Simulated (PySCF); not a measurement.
# The 30-electron isoelectronic series, spin-free X2C

All values are computed (PySCF 2.14, energy differences of UHF-based or UKS calculations, no spin-orbit coupling). Each ion has its own even-tempered basis scaled to its charge (18s13p8d4f4g for the first); frozen: [Ne]. Ionisation energies in eV, correlation energies of the ion in mhartree.

```
  ion       configuration     UHF     LDA     PBE    PBE0  r2SCAN  MP2 (outer shells)  E_corr MP2  NIST (with spin-orbit, Breit and QED)
Os⁴⁶⁺  [Ar] 3d10 4s2 (1S)  2547.7  2556.0  2556.8  2554.8  2550.7              2550.7      -982.9                           2552 ± 4 (t)
Ir⁴⁷⁺  [Ar] 3d10 4s2 (1S)  2651.3  2659.7  2660.5  2658.5  2654.3              2654.3      -983.7                           2656 ± 4 (t)
Hg⁵⁰⁺  [Ar] 3d10 4s2 (1S)  2976.3     n/a     n/a     n/a     n/a              2979.3         n/a                           2981 ± 4 (t)
Pb⁵²⁺  [Ar] 3d10 4s2 (1S)  3205.1  3214.2  3215.3  3213.0  3208.4              3208.1      -990.5                           3211 ± 4 (t)
Bi⁵³⁺  [Ar] 3d10 4s2 (1S)  3323.3  3332.5  3333.6  3331.3  3326.5              3326.3      -992.6                           3329 ± 5 (t)
Po⁵⁴⁺  [Ar] 3d10 4s2 (1S)  3444.0  3453.3  3454.5  3452.1  3447.3              3446.9      -993.6                           3450 ± 5 (t)
At⁵⁵⁺  [Ar] 3d10 4s2 (1S)  3567.2  3576.8  3578.0  3575.5  3570.6              3570.2      -995.2                           3573 ± 5 (t)
Rn⁵⁶⁺  [Ar] 3d10 4s2 (1S)  3693.1  3702.8  3704.1  3701.6  3696.6              3696.1      -996.8                           3699 ± 5 (t)
Fr⁵⁷⁺  [Ar] 3d10 4s2 (1S)  3821.7  3831.5  3832.8  3830.3  3825.2              3824.7      -998.0                           3828 ± 6 (t)
Ra⁵⁸⁺  [Ar] 3d10 4s2 (1S)  3952.9  3962.9  3964.3  3961.7  3956.5              3955.9     -1000.1                           3959 ± 6 (t)
```

Each ion has its own basis, so a series isn't perfectly smooth.

NIST values marked (s) are semi-empirical, (t) theoretical. Open shells are high-spin determinants of the terms that Hund's rules give.
